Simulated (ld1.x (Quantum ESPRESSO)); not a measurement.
# tungsten (W) PAW: all-electron and pseudo phase curves

* Element: W
* Generator: ld1.x (Quantum ESPRESSO) 7.5
* Type: PAW
* Functional: PBE
* Relativity: scalar-relativistic
* Frozen core: [Kr] 4d10 4f14
* Valence charge: 14
* Reference configuration: 5s2 5p6 5d5 6s1 6p0
* Partial waves: 5s (bound): rcut 1.40, rcutus 1.85 bohr; 6s (bound): rcut 1.40, rcutus 1.85 bohr; 5p (bound): rcut 1.80, rcutus 2.35 bohr; 6p (bound, empty): rcut 1.80, rcutus 2.35 bohr; 5d (bound): rcut 1.80, rcutus 2.05 bohr; 5d channel at 0.65 Ry: rcut 1.80, rcutus 2.05 bohr
* Local potential: all-electron potential smoothed inside 1.50 bohr (lloc = -1)
* Core correction: Bessel-smoothed model core, default radius (core density twice the valence density)
* Augmentation charge: PSQ, inside the norm-conserving radii

The phase is arctan(r·u′/u) with u = r·R(r), unwrapped; energies in Ry, scanned from -8 to 5 Ry. A pole is an energy at which the radial function vanishes at the test radius. The pseudo phase is shifted by a multiple of π to meet the all-electron one at the reference energy, and phase errors are pseudo minus all-electron; the curves can meet again beyond the range given. Levels narrower than the energy grid can be missing from the lists of poles.

Question: For each channel, where are the poles, and over which energies does the pseudopotential scatter like the atom?

Answer:

| channel | radius (bohr) | reference energy (Ry) | poles, all-electron | poles, pseudo | unbroken range about the reference energy with phases within 0.05 rad | phase error 1 Ry above the reference energy (rad) |
| --- | --- | --- | --- | --- | --- | --- |
| s | 2.56 | -0.38 | -5.64, 2.65 | -5.64, 2.66 | the whole range | +0.000 |
| p | 2.56 | -0.08 | -2.92, 4.45 | -2.94, 3.26 | -3.1 to 0.6 | -0.141 |
| d | 2.56 | -0.24 | 0.50 | 0.50 | below 3.5 | -0.000 |

The ghost test of this file was not conclusive. Its overlap operator is not positive definite in a basis up to 400 Ry (lowest eigenvalue p -0.39), so the file is unfit for use: the generalised eigenproblem breaks down once the basis is large enough, and its test numbers describe a broken file.

Phases in the s channel:

```tsv
E (Ry)	all-electron	pseudo
-8.00	1.419	1.419
-7.52	1.413	1.413
-7.04	1.405	1.405
-6.56	1.394	1.394
-6.08	1.371	1.371
-5.60	-1.648	-1.648
-5.12	-1.745	-1.745
-4.64	-1.766	-1.766
-4.16	-1.783	-1.783
-3.68	-1.803	-1.803
-3.20	-1.828	-1.828
-2.72	-1.860	-1.860
-2.24	-1.905	-1.905
-1.76	-1.974	-1.974
-1.28	-2.094	-2.094
-0.80	-2.346	-2.346
-0.32	-2.985	-2.985
0.16	-3.896	-3.896
0.64	-4.323	-4.323
1.12	-4.503	-4.502
1.60	-4.599	-4.598
2.08	-4.660	-4.660
2.56	-4.705	-4.705
3.04	-4.742	-4.741
3.52	-4.775	-4.774
4.00	-4.807	-4.806
4.48	-4.842	-4.840
4.96	-4.884	-4.880
```

Cost: the run behind this needed 1.2 s of wall time on one thread (processor not recorded).
